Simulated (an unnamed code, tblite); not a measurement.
Species of one formula, C5H11B9O3Re⁻ (singlet), each relaxed with PBE-D4/def2-SVP in the unnamed code.

In the def2 sets Re takes a core potential; there is no spin–orbit coupling. The xTB rows come from tblite. Correlated methods freeze 17 core orbitals; core or outer-core shells of Re are correlated, in sets that lack core-valence functions. Single mean-field runs in def2-TZVP are fitted with def2-universal-jkfit.

A: At MP2/def2-TZVP the test of the restricted singlet for broken spin symmetry was undecided. B: At MP2/def2-TZVP the test of the restricted singlet for broken spin symmetry was undecided.

Other spin states weren't relaxed.

A: [Re(1,7-C2B9H11)(CO)3]- (C₅H₁₁B₉O₃Re⁻)

```xyz
29

B     2.090   -1.073    0.673
B     1.144   -0.059    1.794
B     0.506   -1.629    1.273
B     1.839   -0.424   -0.974
B    -0.570   -0.211    1.333
B     0.940   -1.855   -0.434
B     0.752    0.996   -0.860
B     0.104   -0.597   -1.389
B     1.971    0.681    0.408
C    -0.600   -1.288    0.023
C     0.371    1.102    0.817
C    -2.720    0.239   -1.952
C    -1.758    2.618   -1.153
C    -3.113    1.056    0.614
O    -3.381   -0.174   -2.831
O    -1.800    3.733   -1.520
O    -4.012    1.168    1.361
Re   -1.571    0.815   -0.530
H    -1.393   -2.044   -0.059
H     0.282    2.080    1.310
H     3.120   -1.608    1.025
H     1.441    0.215    2.936
H     0.310   -2.569    2.012
H     2.702   -0.492   -1.826
H    -1.363   -0.192    2.246
H     1.048   -2.975   -0.884
H     1.005    1.988   -1.510
H    -0.203   -0.984   -2.497
H     2.860    1.483    0.596
```

B: [Re(1,2-C2B9H11)(CO)3]- (C₅H₁₁B₉O₃Re⁻)

```xyz
29

B    -0.4791   -1.4274    0.1107
B    -1.9839    0.8017    1.1899
B    -1.1847   -0.7360    1.6043
B    -0.3851    0.8043    1.9425
B    -1.7603    1.0639   -0.5659
B    -0.7173    1.9084    0.6019
B    -0.8772   -0.3242   -1.2645
B    -0.0116    1.2177   -0.8921
B    -2.0515   -0.5826    0.0582
C     0.7156    0.9882    0.6288
C     0.4519   -0.5037    1.1942
C     3.2760   -0.6530   -0.1784
C     2.1918    0.1051   -2.5521
C     1.7468   -2.3764   -1.6213
O     4.3221   -0.6373    0.3632
O     2.5625    0.5782   -3.5605
O     1.8373   -3.4684   -2.0424
Re    1.4947   -0.6113   -0.9155
H     1.6167    1.5114    0.9748
H    -0.4258   -2.6385    0.1521
H    -2.9380    1.2092    1.8199
H    -1.4535   -1.4509    2.5449
H    -0.0262    1.1578    3.0421
H    -2.5771    1.6871   -1.2144
H     1.1871   -0.9191    1.8959
H    -0.6493    3.0982    0.8204
H    -1.2033   -0.6887   -2.3775
H     0.4078    2.0791   -1.6360
H    -3.0863   -1.1929   -0.1230
```

**Question.** Estimate which lies lowest at each level, and how far above it the others are (kJ/mol).

**Answer.** 
```
              level    A     B
           GFN1-xTB  0.0  31.0
           GFN2-xTB  0.0  53.3
        HF/def2-SVP  0.0  82.1
       HF/def2-TZVP  0.0  79.9
    PBE-D4/def2-SVP  0.0  67.4
   PBE-D4/def2-TZVP  0.0  64.9
r2SCAN-D4/def2-TZVP  0.0  67.6
   PBE0-D4/def2-SVP  0.0  71.1
  PBE0-D4/def2-TZVP  0.0  68.8
       MP2/def2-SVP  0.0  72.8
      MP2/def2-TZVP  0.0  68.0
      CCSD/def2-SVP  0.0  78.0
   CCSD(T)/def2-SVP  0.0  75.8
```
Point groups (tolerance 0.1 Å): A Cs, B Cs.

Cost: 20 timed runs behind this (inputs of 29 atoms), on 1 to 2 threads of AMD EPYC 7R13, plus one NVIDIA H100 GPU for 16 of the runs. Among them: PBE0-D4/def2-SVP single point in the unnamed code (2 runs), 2.9 to 3.3 s each on one NVIDIA H100 GPU, with 2 threads; PBE0-D4/def2-TZVP single point in the unnamed code (2 runs), 3.8 to 4.8 s each on one NVIDIA H100 GPU, with 2 threads; PBE-D4/def2-TZVP single point in the unnamed code (2 runs), 4.8 to 5.5 s each on one NVIDIA H100 GPU, with 2 threads; MP2/def2-TZVP single point in the unnamed code (2 runs), 6 to 7 s each on one NVIDIA H100 GPU, with 2 threads; CCSD(T)/def2-SVP single point in the unnamed code (2 runs), 35 to 37 s each on one NVIDIA H100 GPU, with 2 threads. The hosts and some GPUs were shared, so the times are rough. The unnamed code was a development build.
